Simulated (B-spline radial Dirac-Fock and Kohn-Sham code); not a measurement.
Scattering functions of Sn⁵⁺

System: the Sn⁵⁺ ion, [Kr] 4d9.

Input file task.json (cfg lists n, l and occupation; rrms is the nuclear radius in fm):

```json
{"items": [{
  "Z": 50,
  "q": 5,
  "cfg": [[1, 0, 2], [2, 0, 2], [2, 1, 6], [3, 0, 2], [3, 1, 6], [3, 2, 10], [4, 0, 2], [4, 1, 6], [4, 2, 9]],
  "A": 120,
  "rrms": 4.6519,
  "do": ["scatter"],
  "s": [0.0, 0.07, 0.09, 0.11, 0.13, 0.16, 0.19, 0.23, 0.27, 0.33, 0.4, 0.48, 0.57, 0.69, 0.83, 1.0, 1.2, 1.45, 1.75, 2.1, 2.53, 3.05, 3.67],
  "pz": [0, 0.1, 0.14, 0.2, 0.29, 0.42, 0.59, 0.85, 1.2, 1.7, 2.5, 3.5, 5.0, 7.2, 10.0, 15.0, 21.0, 30.0, 43.0, 61.0, 87.0],
  "hv_scatter": [1000, 2000, 5000, 8047.8, 17479.3, 50000, 500000, 1000000]
}]}
```

Launch: `python xray_run.py task.json out`

Calculated with a radial atomic solver, using relativistic Hartree-Fock (Dirac-Fock) wave functions, averaged over the configuration. f₀ is the Fourier transform of the spherical electron density, S the Waller-Hartree incoherent function, and s = sin θ/λ. The electron scattering factor follows from the Mott-Bethe formula f_e = 0.023934 Å⁻¹·(Z − f₀)/s².

```csv
s (Å⁻¹),f₀,S,f_e (Å)
0,45.000,0.000,–
0.07,44.280,0.692,27.941
0.09,43.822,1.118,18.254
0.11,43.265,1.625,13.323
0.13,42.615,2.199,10.458
0.16,41.492,3.151,7.955
0.19,40.220,4.173,6.484
0.23,38.361,5.576,5.266
0.27,36.394,6.966,4.467
0.33,33.412,8.960,3.646
0.4,30.127,11.130,2.973
0.48,26.859,13.447,2.404
0.57,23.902,15.893,1.923
0.69,20.999,18.857,1.458
0.83,18.611,21.778,1.091
1,16.383,24.560,0.805
1.2,14.061,27.074,0.597
1.45,11.408,29.582,0.439
1.75,8.854,32.029,0.322
2.1,6.915,34.299,0.234
2.53,5.638,36.432,0.166
3.05,4.785,38.341,0.116
3.67,3.975,39.985,0.082
```

f₀ starts at the number of electrons, 45, and has fallen to half at s ≈ 0.63 Å⁻¹. The sum of ⟨r²⟩ over the electrons is 20.29 bohr². For an ion f_e diverges as s goes to zero, because of the net charge.
